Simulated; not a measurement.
Reactions of `F[BH][GaH][F]`.

Program: an electronic-structure code. Geometries: PBE0-D4/def2-TZVP. ΔE: electronic, gas phase. CBS: MP2 limit from def2 TZ/QZ plus the TZ coupled-cluster correction, frozen cores. This one scheme is used for every species. Functionals use def2-TZVPP. For Br, Ga, Se outer-core shells are correlated without core-valence functions, which leaves a few kJ/mol of doubt a bond. Scalar relativity is left out up to krypton. One conformer a species, not always the lowest. Close contacts that the SMILES don't draw, and that count in the energies: S···Ga 2.77 Å in `[F][GaH][CH2]S`.

```
                                                                  reaction  CCSD(T)/CBS(def2) (kJ/mol)
              `F[BH][GaH][F]` + `COC(C)=O` → `[CH3][GaH][F]` + `CC(=O)OBF`                           ?
          `F[BH][GaH][F]` + `O[SiH2]OCF` → `O[SiH2]OBF` + `F[CH2][GaH][F]`                        -201
                       `F[BH][GaH][F]` + `COCO` → `[OH][GaH][F]` + `COCBF`                           ?
        `F[BH][GaH][F]` + `CC(=O)O[SiH3]` → `CC(=O)OBF` + `[F][GaH][SiH3]`                         -79
                              `F[BH][GaH][F]` + H–F → `[F][GaH][F]` + `BF`                        -109
          `F[BH][GaH][F]` + `O[SiH2]OCS` → `[F][GaH][CH2]S` + `O[SiH2]OBF`                        -250
`F[BH][GaH][F]` + `N[SiH]([SiH3])Br` → `N[SiH]([SiH3])BF` + `[F][GaH][Br]`                         -14
                  `F[BH][GaH][F]` + `C#C[Se]C` → `C[Se][GaH][F]` + `C#CBF`                           ?
       `F[BH][GaH][F]` + trimethylsilanol → `C[Si](C)(C)OBF` + `[F][GaH2]`                        -183
               `F[BH][GaH][F]` + `OC(F)(F)F` → `FBOC(F)(F)F` + `[F][GaH2]`                        -153
```

(1) Fill in the missing values. (Best estimate.)

Largest T1 diagnostic: 0.015, for `F[BH][GaH][F]`.

## Answers

(1) Computed: `F[BH][GaH][F]` + `COC(C)=O` → `[CH3][GaH][F]` + `CC(=O)OBF`: -226.4 kJ/mol; `F[BH][GaH][F]` + `COCO` → `[OH][GaH][F]` + `COCBF`: -132.4 kJ/mol; `F[BH][GaH][F]` + `C#C[Se]C` → `C[Se][GaH][F]` + `C#CBF`: -214.2 kJ/mol.

Wall-clock times of runs on species here (2 to 17 atoms): PBE0-D4/def2-TZVPP single point (28 runs), 0.15 to 9 s each on 2 to 4 threads, plus one NVIDIA H100 GPU for one of the runs; PBE0-D4/def2-TZVP vibrational analysis (22 runs), 1.2 s to 2.6 min each on 2 to 4 threads, plus one NVIDIA H100 GPU for one of the runs. They ran on various AMD EPYC, Arm Neoverse and Intel Xeon processors (where recorded). Some hosts and some GPUs were shared with other jobs. The program was a development build.
